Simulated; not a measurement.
Frontier orbitals of C2H7NSi (`C/N=C\[SiH3]`).

Charge 0, multiplicity 1. All single points use the PBE0-D4/def2-TZVP geometry. Basis def2-TZVPP.

```json
{"functional": "PBE", "HOMO (eV)": "-5.60", "LUMO (eV)": "-2.06", "gap (eV)": "3.54"}
{"functional": "r2SCAN", "HOMO (eV)": "-5.87", "LUMO (eV)": "-1.88", "gap (eV)": "3.99"}
{"functional": "PBE0", "HOMO (eV)": "-6.98", "LUMO (eV)": "-1.03", "gap (eV)": "5.95"}
{"functional": "B3LYP", "HOMO (eV)": "-6.76", "LUMO (eV)": "-1.25", "gap (eV)": "5.51"}
{"functional": "BHLYP", "HOMO (eV)": "-8.32", "LUMO (eV)": "0.11", "gap (eV)": "8.43"}
{"functional": "ωB97X-V", "HOMO (eV)": "-9.37", "LUMO (eV)": "1.22", "gap (eV)": "10.59"}
{"functional": "ωB97M-V", "HOMO (eV)": "-9.28", "LUMO (eV)": "1.09", "gap (eV)": "10.37"}
```

From PBE to PBE0 the HOMO moves by −1.38 eV and the LUMO by +1.03 eV, and with ωB97M-V by −3.68 and +3.15 eV, so the gap grows from 3.54 to 10.37 eV with exact exchange. A positive LUMO is unbound and depends on the basis.

B3LYP here is the variant with VWN-RPA as its local correlation; programs differ in this.

Wall times of runs on this molecule (11 atoms): PBE0-D4/def2-TZVPP single point, 3.8 s; B97M-V/def2-TZVPP single point, 15 s; wB97M-V/def2-TZVPP single point, 17 s; PBE0-D4/def2-TZVP vibrational analysis, 3.1 min. They ran on 2 threads of Arm Neoverse V1. The hosts were shared with other jobs. The program was a development build.
